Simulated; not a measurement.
A set of 12 reactions (redistribution), with CCSD(T)/CBS values in kJ/mol:

| reaction | ΔE |
| --- | --- |
| `OB1CO1` + `B[SiH](F)Cl` → `ClB1CO1` + `B[SiH](O)F` | 34.2 |
| `FC[S][AlH2]` + `F[Si]1([SiH3])C[SiH2]1` → `F[Si]1([AlH2])C[SiH2]1` + `FCS[SiH3]` | -4.3 |
| `BB[SiH3]` + `[AlH2][O]C=S` → `BB[O][AlH2]` + `[SiH3]C=S` | -147.1 |
| `C[Si](C)(C)O` + `CB(C)Cl` → `C[Si](C)(O)Cl` + `CB(C)C` | -17.7 |
| `C[Si](C)(C)O` + `[CH3][Ge]([NH2])([F])[Cl]` → `C[Si](C)(N)O` + `[CH3][Ge]([CH3])([F])[Cl]` | -44.8 |
| `F[CH2][AlH][GeH3]` + `CB(O)O` → `[CH3][AlH][GeH3]` + `OB(O)CF` | -10.0 |
| `CC[SiH2]C` + `BCC#CF` → `CC[SiH](C)F` + `BCC#C` | -296.4 |
| `O[SiH2]C[SiH](O)F` + `[NH2][SnH2][Cl]` → `[NH2][SnH2][SiH2]O` + `O[SiH](F)CCl` | 180.5 |
| `[BH2][GeH]1[CH2][O]1` + `F[SiH2][SiH2]Cl` → `Cl[SiH2][GeH]1[CH2][O]1` + `B[SiH2]F` | 6.1 |
| `F[SiH]1[O][GeH2]1` + `[CH3][GaH][SiH3]` → `F[Si@H]1[O][Ge@H]1[SiH3]` + `[CH3][GaH2]` | -7.0 |
| `[SiH3]OC[SiH2]S` + `BSCO` → `OCS[SiH2]S` + `BCO[SiH3]` | 27.4 |
| `[O]=[Mo](=[O])([Cl])[Cl]` + `N[CH](O)[GeH3]` → `[NH2][Mo](=[O])(=[O])[Cl]` + `O[CH](Cl)[GeH3]` | 24.9 |

Calculated with an electronic-structure code (gas phase, PBE0-D4/def2-TZVP geometries, no zero-point term in ΔE). CCSD(T)/CBS adds triple-zeta CCSD(T) − MP2 to the extrapolated MP2 energy (def2 sets, frozen cores). This one scheme is used for every species. DFT in def2-TZVPP. B3LYP here is the variant with VWN-RPA as its local correlation; programs differ in this. Elements past krypton have def2 core potentials. For Ga, Ge, Mo, Sn outer-core shells are correlated without core-valence functions, which leaves a few kJ/mol of doubt a bond. Scalar relativity is left out up to krypton. One conformer a species, not always the lowest. Close contacts that the SMILES don't draw, and that count in the energies: Al···F 2.00 Å in `FC[S][AlH2]`; H···Si 1.64 Å in `F[Si]1([SiH3])C[SiH2]1`.

Question: Give the mean, mean absolute and largest difference (level minus CCSD(T)/CBS, kJ/mol) for: PBE-D4, r2SCAN-D4, PBE0-D4, B3LYP-D4, ωB97X-V, r2SCAN, B3LYP, HF/def2-TZVPP, MP2/def2-TZVPP, CCSD/def2-TZVPP, HF/def2-QZVPP, HF/CBS(def2), MP2/CBS(def2), CCSD/CBS(def2). (Best estimate.)

Answer: The calculation gave: 
| level | mean | mean absolute | largest |
| --- | --- | --- | --- |
| PBE-D4 | 4.5 | 11.3 | 37.0 |
| r2SCAN-D4 | 3.1 | 5.7 | 28.5 |
| PBE0-D4 | 3.3 | 7.5 | 26.9 |
| B3LYP-D4 | 1.3 | 4.7 | 14.8 |
| ωB97X-V | 1.9 | 4.1 | 16.7 |
| r2SCAN | 3.1 | 5.8 | 28.4 |
| B3LYP | 2.0 | 4.9 | 16.2 |
| HF/def2-TZVPP | 0.2 | 5.8 | 28.2 |
| MP2/def2-TZVPP | 1.0 | 3.5 | 15.2 |
| CCSD/def2-TZVPP | 1.0 | 2.5 | 5.2 |
| HF/def2-QZVPP | 0.2 | 6.0 | 29.9 |
| HF/CBS(def2) | 0.2 | 6.1 | 30.1 |
| MP2/CBS(def2) | -0.4 | 3.8 | 15.0 |
| CCSD/CBS(def2) | -0.4 | 1.7 | 4.3 |

The largest T1 diagnostic in the set is 0.024, for `[NH2][Mo](=[O])(=[O])[Cl]` (customary mark 0.02).

CCSD(T)/CBS is a level of theory with its own doubt, and the functionals carry their triple-zeta basis error, so these figures describe this set and don't rank the functionals.

Wall times of runs on species here (5 to 15 atoms): PBE-D4/def2-TZVPP single point (47 runs), 0.95 to 8 s each on 2 to 4 threads, plus one NVIDIA H100 GPU for 2 of the runs; r2SCAN-D4/def2-TZVPP single point (47 runs), 1.6 to 13 s each on 2 to 4 threads, plus one NVIDIA H100 GPU for 2 of the runs; wB97X-V/def2-TZVPP single point (47 runs), 2.6 to 19 s each on 2 to 4 threads, plus one NVIDIA H100 GPU for 2 of the runs; CCSD(T)/def2-QZVPP single point (3 runs), 6.5 to 22 s each on one NVIDIA H100 GPU, with 2 threads; PBE0-D4/def2-TZVP relaxation (47 runs), 6.5 s to 1.8 min each on 2 to 4 threads, plus one NVIDIA H100 GPU for 4 of the runs; PBE0-D4/def2-TZVP vibrational analysis (34 runs), 31 s to 5 min each on 2 to 4 threads, plus one NVIDIA H100 GPU for one of the runs. They ran on various AMD EPYC, Arm Neoverse and Intel Xeon processors (where recorded). Some hosts and some GPUs were shared, so the times are rough. The program was a development build.
